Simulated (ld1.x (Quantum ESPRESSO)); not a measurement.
copper: TM pseudisation with Wu–Cohen, scalar-relativistic reference atom.

The input file (ld1.x (Quantum ESPRESSO) 7.5):

```
&input
   title='Cu', zed=29., rel=1, dft='WC', iswitch=3,
   config='[Ar] 3d10 4s0 4p0',
   nld=3, rlderiv=1.20, eminld=-11.0, emaxld=5.0, deld=0.04
 /
 &inputp
   pseudotype=2, tm=.true., lloc=1,
   nlcc=.true., new_core_ps=.true., rcore=0.55,
   file_pseudopw='Cu.UPF', file_wfcaegen='ae.wfc', file_wfcncgen='nc.wfc', file_beta='beta', file_chi='chi'
 /
3
3S  1  0   2.00   0.00  1.10  1.10  0.0
3D  3  2  10.00   0.00  0.75  0.75  0.0
3P  2  1   6.00   0.00  0.75  0.75  0.0
 &test
   configts(1)='3s2 3p6 3d10 4s0 4p0'
 /
```

Command:

```bash
ld1.x < Cu.in > Cu.out
```

Resulting log (shortened: banner, matrices, multipoles, cross overlaps and the repeated all-electron block are left out):

```
Program LD1 v.7.5
     --------------------------- All-electron run ----------------------------

     Cu
     scalar relativistic calculation

     atomic number is 29.00
     dft =WC   lsd =0 sic =0 latt =0  beta=0.20 tr2=1.0E-14
     Exchange-correlation= WC
                           (   1   4  11   4   0   0   0)
     mesh =1199 r(mesh) = 100.25372 a.u. xmin = -7.00 dx = 0.01250
     1 Ry =  13.60569312 eV, c = 137.03599908

     n l     nl                  e(Ry)          e(Ha)          e(eV)
     1 0     1S 1( 2.00)      -651.0054      -325.5027     -8857.3793
     2 0     2S 1( 2.00)       -78.6683       -39.3342     -1070.3371
     2 1     2P 1( 6.00)       -68.0132       -34.0066      -925.3672
     3 0     3S 1( 2.00)        -9.0448        -4.5224      -123.0614
     3 1     3P 1( 6.00)        -5.9298        -2.9649       -80.6797
     3 2     3D 1(10.00)        -1.0038        -0.5019       -13.6579
     4 0     4S 1( 0.00)        -0.8645        -0.4323       -11.7626
     4 1     4P 1( 0.00)        -0.4695        -0.2348        -6.3884

     final scf error:  4.6E-15 reached in  34 iterations

     Etot =   -3308.212275 Ry,   -1654.106137 Ha,  -45010.520997 eV

     Ekin =    3357.402353 Ry,    1678.701177 Ha,   45679.786107 eV
     Encl =   -7949.752006 Ry,   -3974.876003 Ha, -108161.886199 eV
     Eh   =    1418.008293 Ry,     709.004146 Ha,   19292.985677 eV
     Exc  =    -133.870915 Ry,     -66.935457 Ha,   -1821.406582 eV

     normalization and overlap integrals

     s(1S/1S) =  1.000000  <r> =   0.0521  <r2> =    0.0037  r(max) =   0.0341
     s(2S/2S) =  1.000000  <r> =   0.2353  <r2> =    0.0653  r(max) =   0.1960
     s(2P/2P) =  1.000000  <r> =   0.2064  <r2> =    0.0523  r(max) =   0.1585
     s(3S/3S) =  1.000000  <r> =   0.7131  <r2> =    0.5885  r(max) =   0.6112
     s(3P/3P) =  1.000000  <r> =   0.7508  <r2> =    0.6678  r(max) =   0.6189
     s(3D/3D) =  1.000000  <r> =   1.0128  <r2> =    1.4142  r(max) =   0.6036
     s(4S/4S) =  1.000000  <r> =   2.5856  <r2> =    7.7290  r(max) =   2.1069
     s(4P/4P) =  1.000000  <r> =   3.4744  <r2> =   14.0877  r(max) =   2.8087

     ------------------------ End of All-electron run ------------------------

     --------------------- Generating NC pseudopotential ---------------------

      Generating local pot.: lloc=1, matching radius rcloc =   0.7500

      Computing core charge for nlcc:

       r > 0.55 : true rho core
      Core charge pseudized with two Bessel functions
      Integrated core pseudo-charge :   1.88

      Wfc   3S  rcut= 1.114  Using Troullier-Martins method

      Wfc   3D  rcut= 0.747  Using Troullier-Martins method

     ------------------- End of pseudopotential generation -------------------

     Computing logarithmic derivative in   1.19300
     Computing logarithmic derivative in   1.19300
     Computing the partial wave expansion
     R is outside the sphere for l=    0 j= 0.00
       no projector for channel:   1
     R is outside the sphere for l=    2 j= 0.00

     ---------------------- Testing the pseudopotential ----------------------

     Cu
     scalar relativistic calculation

     atomic number is 29.00   valence charge is 19.00
     dft =WC   lsd =0 sic =0 latt =0  beta=0.20 tr2=1.0E-14
     mesh =1199 r(mesh) = 100.25372 xmin = -7.00 dx = 0.01250

     n l     nl             e AE (Ry)        e PS (Ry)    De AE-PS (Ry)
     1 0     3S   1( 2.00)       -9.04484       -9.04484       -0.00000
     2 1     3P   1( 6.00)       -5.92985       -5.93005        0.00021
     3 2     3D   1(10.00)       -1.00383       -1.00374       -0.00009
     2 0     4S   1( 0.00)       -0.86454       -0.89243        0.02790  !
     3 1     4P   1( 0.00)       -0.46954       -0.47009        0.00055

     eps = 2.6E-15  iter = 12

     Etot =   -3308.212275 Ry,   -1654.106137 Ha,  -45010.520997 eV
     Etotps =  -399.664422 Ry,    -199.832211 Ha,   -5437.711476 eV

     Ekin =     246.074398 Ry,     123.037199 Ha,    3348.012750 eV
     Encl =    -890.739744 Ry,    -445.369872 Ha,  -12119.131616 eV
     Ehrt =     341.161231 Ry,     170.580616 Ha,    4641.735017 eV
     Ecxc =     -45.112968 Ry,     -22.556484 Ha,    -613.793203 eV
     (Ecc =      -5.449708 Ry,      -2.724854 Ha,     -74.147050 eV)
     Epseu=     -51.047339 Ry,     -25.523669 Ha,    -694.534424 eV

     ---------------------- End of pseudopotential test ----------------------
```

Generation and configuration tests took about 1.6 s on one core of a shared server CPU.
